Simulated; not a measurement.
Values are calculated unless marked as measured or tabulated.
Ba2+, configuration [Xe]. Level of theory: Dirac Kohn-Sham, PBE, spin-unpolarised, spherical densities, point nucleus (a radial shooting solver on a logarithmic mesh with Libxc functionals).

Unscreened Slater integrals over Kohn-Sham orbitals (hartree). Large and small components are both included.

| integral | value |
|---|---|
| F0(5p3/2,5p3/2) | 0.46896 |
| F2(5p3/2,5p3/2) | 0.25358 |
| F0(5p3/2,5p1/2) | 0.47849 |
| G2(5p3/2,5p1/2) | 0.25728 |
| F0(5p3/2,5s1/2) | 0.50384 |
| G1(5p3/2,5s1/2) | 0.33354 |
| F0(5p3/2,4d5/2) | 0.58614 |
| F2(5p3/2,4d5/2) | 0.16512 |
| G1(5p3/2,4d5/2) | 0.047493 |
| G3(5p3/2,4d5/2) | 0.045781 |
| F0(5p1/2,5p1/2) | 0.48883 |
| F0(5p1/2,5s1/2) | 0.51648 |
| G1(5p1/2,5s1/2) | 0.35224 |
| F0(5p1/2,4d5/2) | 0.60805 |
| G3(5p1/2,4d5/2) | 0.051885 |
| F0(5s1/2,5s1/2) | 0.55068 |
| F0(5s1/2,4d5/2) | 0.67215 |
| G2(5s1/2,4d5/2) | 0.077649 |
| F0(4d5/2,4d5/2) | 1.1203 |
| F2(4d5/2,4d5/2) | 0.56985 |
| F4(4d5/2,4d5/2) | 0.38033 |

Timing: the run behind this took 0.13 s of wall time on one thread of AMD EPYC 7R43. The host was shared with other jobs.
